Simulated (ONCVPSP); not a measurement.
## Cu: ONCV pseudisation with PBEsol, scalar-relativistic reference atom.

ONCVPSP 4.0.1 was run on this input:

```
# ATOM AND REFERENCE CONFIGURATION
# atsym  z   nc   nv     iexc    psfile
  Cu 29.00    3    4  -116133      upf
#
#   n    l    f
    1    0    2.00
    2    0    2.00
    2    1    6.00
    3    0    2.00
    3    1    6.00
    3    2   10.00
    4    0    1.00
#
# PSEUDOPOTENTIAL AND OPTIMIZATION
# lmax
    3
#
#   l,   rc,      ep,       ncon, nbas, qcut
    0    1.35    0.00    4    9   11.50
    1    0.85    0.00    4    7   13.40
    2    1.35    0.00    4    9    9.20
    3    1.45    0.24    4    7    7.00
#
# LOCAL POTENTIAL
# lloc, lpopt,  rc(5),   dvloc0
    4    5    0.65    0.00
#
# VANDERBILT-KLEINMAN-BYLANDER PROJECTORs
# l, nproj, debl
    0    2    0.70
    1    3    3.50
    2    2    0.40
    3    1    1.10
#
# MODEL CORE CHARGE
# icmod, fcfact, rcfact
    2    0.65    0.90
#
# LOG DERIVATIVE ANALYSIS
# epsh1, epsh2, depsh
   -6.00    5.00    0.04
#
# OUTPUT GRID
# rlmax, drl
    6.00    0.01
#
# TEST CONFIGURATIONS
# ncnf
    4
# nvcnf
#   n    l    f
    4
    3    0    2.00
    3    1    6.00
    3    2   10.00
    4    0    0.00
#
    4
    3    0    2.00
    3    1    6.00
    3    2    9.00
    4    0    0.00
#
    4
    3    0    2.00
    3    1    6.00
    3    2    8.00
    4    0    0.00
#
    4
    3    0    2.00
    3    1    5.00
    3    2   10.00
    4    0    1.00
#
```

Command:

```bash
oncvpsp.x < Cu.dat > Cu.out
```

Output (shortened: citation, most of the input echo, consistency checks and plot data are left out):

```
ONCVPSP  (Optimized Norm-Conservinng Vanderbilt PSeudopotential)
scalar-relativistic version 4.0.1

#   n    l    f        energy (Ha)
    1    0    2.00    -3.2497347E+02
    2    0    2.00    -3.9007500E+01
    2    1    6.00    -3.3677990E+01
    3    0    2.00    -4.2042910E+00
    3    1    6.00    -2.6459231E+00
    3    2   10.00    -1.8594224E-01
    4    0    1.00    -1.6936025E-01

Reference configufation results
  iterations    41
  all-electron total energy (Ha)   -1.65349048D+03

Begin loop to  construct optimized pseudo wave functions
and semi-local pseudopoentials for all angular momenta

Calculating optimized projector #   1

 for l=   0

    Fraction of norm inside rc  0.975457
    Optimizing pswf for qcut=  11.49 a_B^-1,  ecut=  66.00 Ha
    Residual kinetic energy error=  5.92D-09 Ha

    Energy error per electron        Cutoff
         Ha          eV             Ha
         0.01000     0.27211       14.43
         0.00100     0.02721       33.83
         0.00010     0.00272       42.88
         0.00001     0.00027       50.03

Calculating optimized projector #   2

 for l=   0

    Fraction of norm inside rc  0.049274
    Optimizing pswf for qcut=  11.49 a_B^-1,  ecut=  66.00 Ha
    Residual kinetic energy error=  8.42D-09 Ha

    Energy error per electron        Cutoff
         Ha          eV             Ha
         0.01000     0.27211        8.87
         0.00100     0.02721       26.83
         0.00010     0.00272       39.46
         0.00001     0.00027       48.30

   Wellstate for l =  1  n =  4
     eigenvalue =   0.8541
     asymptotic potential =   1.3541
     half-point radius =  2.0865

   Wellstate for l =  1  n =  5
     eigenvalue =   4.3541
     asymptotic potential =   4.8541
     half-point radius =  2.0352

Calculating optimized projector #   1

 for l=   1

    Fraction of norm inside rc  0.683473
    Optimizing pswf for qcut=  13.40 a_B^-1,  ecut=  89.79 Ha
    Residual kinetic energy error=  2.89D-05 Ha

    Energy error per electron        Cutoff
         Ha          eV             Ha
         0.01000     0.27211       33.67
         0.00100     0.02721       44.69
         0.00010     0.00272       79.40
         0.00001     0.00027      164.84

Calculating optimized projector #   2

 for l=   1

    Fraction of norm inside rc  0.062471
    Optimizing pswf for qcut=  13.40 a_B^-1,  ecut=  89.79 Ha
    Residual kinetic energy error=  9.58D-06 Ha

    Energy error per electron        Cutoff
         Ha          eV             Ha
         0.01000     0.27211       28.46
         0.00100     0.02721       37.86
         0.00010     0.00272       69.73
         0.00001     0.00027       89.47

Calculating optimized projector #   3

 for l=   1

    Fraction of norm inside rc  0.042016
    Optimizing pswf for qcut=  13.40 a_B^-1,  ecut=  89.79 Ha
    Residual kinetic energy error=  2.09D-05 Ha

    Energy error per electron        Cutoff
         Ha          eV             Ha
         0.01000     0.27211       30.75
         0.00100     0.02721       40.89
         0.00010     0.00272       75.88
         0.00001     0.00027       98.06

   Wellstate for l =  2  n =  4
     eigenvalue =   0.2141
     asymptotic potential =   0.7141
     half-point radius =  8.9521

Calculating optimized projector #   1

 for l=   2

    Fraction of norm inside rc  0.767301
    Optimizing pswf for qcut=   9.20 a_B^-1,  ecut=  42.30 Ha
    Residual kinetic energy error=  1.39D-03 Ha

    Energy error per electron        Cutoff
         Ha          eV             Ha
         0.01000     0.27211       36.66
         0.00100     0.02721       45.08
         0.00010     0.00272      162.72
         0.00001     0.00027      258.73

Calculating optimized projector #   2

 for l=   2

    Fraction of norm inside rc  0.030609
    Optimizing pswf for qcut=   9.20 a_B^-1,  ecut=  42.30 Ha
    Residual kinetic energy error=  9.04D-05 Ha

    Energy error per electron        Cutoff
         Ha          eV             Ha
         0.01000     0.27211       27.29
         0.00100     0.02721       35.71
         0.00010     0.00272       42.32
         0.00001     0.00027       81.42

   Wellstate for l =  3  n =  4
     eigenvalue =   0.2400
     asymptotic potential =   0.7400
     half-point radius = 12.5073

Calculating optimized projector #   1

 for l=   3

    Fraction of norm inside rc  0.000051
    Optimizing pswf for qcut=   7.00 a_B^-1,  ecut=  24.53 Ha
    Residual kinetic energy error=  8.31D-08 Ha

    Energy error per electron        Cutoff
         Ha          eV             Ha
         0.01000     0.27211        0.46
         0.00100     0.02721        0.92
         0.00010     0.00272        2.12
         0.00001     0.00027        6.70

Construct Vanderbilt / Kleinmman-Bylander projectors

B matrix Hermiticity error, ll=   0
   1   2    4.1917E-04

  Orthonormal projector coefficients  2.2181E+01  2.9686E+00

B matrix Hermiticity error, ll=   1
   1   2    6.1019E-04
   1   3   -1.1602E-03
   2   3    2.2853E-04

  Orthonormal projector coefficients  1.8239E+01  6.8443E+00  2.0190E+00

B matrix Hermiticity error, ll=   2
   1   2    2.4044E-05

  Orthonormal projector coefficients -8.7122E+00 -6.8468E+00

Model core correction analysis
  based on d2Exc/dn_idn_j

d2excae - all-electron derivatives

   -4.240909D-02   -3.944669D-02   -2.751166D-02   -1.532318D-03
   -3.944685D-02   -3.792420D-02   -2.718616D-02   -1.868360D-03
   -2.751200D-02   -2.718637D-02   -2.463616D-02   -7.531538D-03
   -1.532249D-03   -1.868159D-03   -7.528075D-03   -3.748604D-02

d2excps - pseudofunction derivatives with no core correction

   -5.462978D-02   -4.328277D-02   -2.643469D-02   -2.299235D-03
   -4.328414D-02   -4.094281D-02   -2.795625D-02   -2.115085D-03
   -2.643480D-02   -2.795643D-02   -2.580562D-02   -7.351155D-03
   -2.299758D-03   -2.114900D-03   -7.347689D-03   -3.752286D-02

rms 2nd derivative error    3.483328E-03

amplitude prefactor, scale prefactor
   14.0159    1.1413

d2excps - pseudofunction derivatives with core correction

   -4.052682D-02   -3.866549D-02   -2.580913D-02   -1.598096D-03
   -3.866550D-02   -3.859250D-02   -2.761291D-02   -1.888325D-03
   -2.580928D-02   -2.761306D-02   -2.581272D-02   -7.318444D-03
   -1.598025D-03   -1.888128D-03   -7.314977D-03   -3.748803D-02

rms 2nd derivative error    8.964123E-04

Pseudoatom total energy -190.360575

Diagnostic tests using Vanderbilt-Kleinman-Bylander pseudopotentials
  1 or more projectors used as specified by nproj input data

   l    rcore       rmatch      e in        delta e   norm test  slope test

   0   1.3525947   1.3936624  -4.2042910   0.0000070   1.0002423   1.0002141
   0   1.3525947   1.3936624  -0.1693602   0.0000032   1.0000314   1.0000240

   1   0.8533421   0.8792514  -2.6459231  -0.0000505   1.0002183   1.0002796
   1   0.8533421   0.8792514   0.8540769   0.0000430   1.0005228   1.0005228
   1   0.8533421   0.8792514   4.3540769   0.0001665   1.0007182   1.0007182

   2   1.3525947   1.3936624  -0.1859422  -0.0000052   1.0001326   1.0001367
   2   1.3525947   1.3936624   0.2140578  -0.0000017   1.0002178   1.0002178

   3   1.4532604   1.4973846   0.2400000   0.0000297   1.0000018   1.0000018

 Testing for bound ghosts
   n   l    E NL Schr. Eq   E Basis Diag.   E Cutoff

   1   0       -4.204284       -4.204283    191.93
   2   0       -0.169357       -0.051972    191.93

   2   1       -2.645974       -2.643541    415.25

   3   2       -0.185947       -0.180862    242.31

 Testing for highly-localized positive-energy ghosts
       l    <radius>/rc     E Basis Diag.   E Cutoff

       3        0.608242        5.660855     99.79  WARNING - GHOST(+)

Test configuration 0

   n   l     f        eae           eps        diff
   1   0  2.0000 -324.97347039
   2   0  2.0000  -39.00749990
   2   1  6.0000  -33.67798976
   3   0  2.0000   -4.20429104   -4.20428401    7.03D-06
   3   1  6.0000   -2.64592314   -2.64597368   -5.05D-05
   3   2 10.0000   -0.18594224   -0.18594741   -5.17D-06
   4   0  1.0000   -0.16936025   -0.16935703    3.22D-06

    Total energies and differences
      AE_ref= -1.65349048D+03  AE_tst= -1.65349048D+03  dif=  0.00D+00
      PS_ref= -1.90360575D+02  PS_tst= -1.90360575D+02  dif= -2.84D-14
      PSP excitation error=  2.84D-14

Test configuration 1

   n   l     f        eae           eps        diff
   1   0  2.0000 -325.28907822
   2   0  2.0000  -39.31314948
   2   1  6.0000  -33.98450218
   3   0  2.0000   -4.51954537   -4.51975551   -2.10D-04
   3   1  6.0000   -2.96243084   -2.96206079    3.70D-04
   3   2 10.0000   -0.50135177   -0.50168834   -3.37D-04

    Total energies and differences
      AE_ref= -1.65349048D+03  AE_tst= -1.65319260D+03  dif=  2.98D-01
      PS_ref= -1.90360575D+02  PS_tst= -1.90062932D+02  dif=  2.98D-01
      PSP excitation error=  2.35D-04

Test configuration 2

   n   l     f        eae           eps        diff
   1   0  2.0000 -325.91458699
   2   0  2.0000  -39.95090070
   2   1  6.0000  -34.62084051
   3   0  2.0000   -5.14282741   -5.14239538    4.32D-04
   3   1  6.0000   -3.58067272   -3.58033593    3.37D-04
   3   2  9.0000   -1.08797326   -1.08700627    9.67D-04

    Total energies and differences
      AE_ref= -1.65349048D+03  AE_tst= -1.65240935D+03  dif=  1.08D+00
      PS_ref= -1.90360575D+02  PS_tst= -1.89279595D+02  dif=  1.08D+00
      PSP excitation error=  1.53D-04

Test configuration 3

psatom: WARNING lschvkbb convergence error n,l,iter=   3   2   3
ea(ii),et,emin,emax -1.859474E-01 -2.045422E-01 -2.045422E-01 -2.045422E-01
run_config: WARNING for fully non-local PS atom, stg. 1
 WARNING no output for configuration 4

Test configuration 4

   n   l     f        eae           eps        diff
   1   0  2.0000 -325.71695235
   2   0  2.0000  -39.62705993
   2   1  6.0000  -34.31102913
   3   0  2.0000   -4.78457076   -4.80749410   -2.29D-02
   3   1  5.0000   -3.22137478   -3.23482264   -1.34D-02
   3   2 10.0000   -0.72403713   -0.72459544   -5.58D-04
   4   0  1.0000   -0.50284285   -0.50289064   -4.78D-05

    Total energies and differences
      AE_ref= -1.65349048D+03  AE_tst= -1.65057252D+03  dif=  2.92D+00
      PS_ref= -1.90360575D+02  PS_tst= -1.87435165D+02  dif=  2.93D+00
      PSP excitation error= -7.45D-03
```

The run took about 4.9 s on one core of a shared server CPU.
